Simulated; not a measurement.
Reactions of CH7AlSSi (`[CH3][AlH][S][SiH3]`).

Gas-phase electronic energies from the program, PBE0-D4/def2-TZVP geometries. CBS: MP2 limit from def2 TZ/QZ plus the TZ coupled-cluster correction, frozen cores. This one scheme is used for every species. DFT in def2-TZVPP. One conformer a species, not always the lowest.

```csv
reaction,PBE0-D4 (kJ/mol),ωB97X-V (kJ/mol),CCSD(T)/CBS(def2) (kJ/mol)
`[CH3][AlH][S][SiH3]` + `NC[SiH3]` → `[CH3][AlH][NH]C[SiH3]` + `[SiH3]S`,36,31,32
`[CH3][AlH][S][SiH3]` + `CBN` → `CB[NH][AlH][CH3]` + `[SiH3]S`,57,49,50
`[CH3][AlH][S][SiH3]` + `O[SiH2][SiH3]` → `[CH3][AlH][O][SiH2][SiH3]` + `[SiH3]S`,-30,-40,-38
`[CH3][AlH][S][SiH3]` + `BN([SiH3])[SiH2]Cl` → `BN([SiH2][SiH3])[SiH2]Cl` + `[CH3][AlH][SH]`,53,58,62
```

Largest T1 diagnostic: 0.012, for `BN([SiH2][SiH3])[SiH2]Cl`.

Wall-clock times of runs on species here: PBE0-D4/def2-TZVP vibrational analysis (8 runs), 28 s to 2.8 min each. They ran on 2 to 4 threads of various AMD EPYC, Arm Neoverse and Intel Xeon processors (where recorded). Some shared hosts; development build.
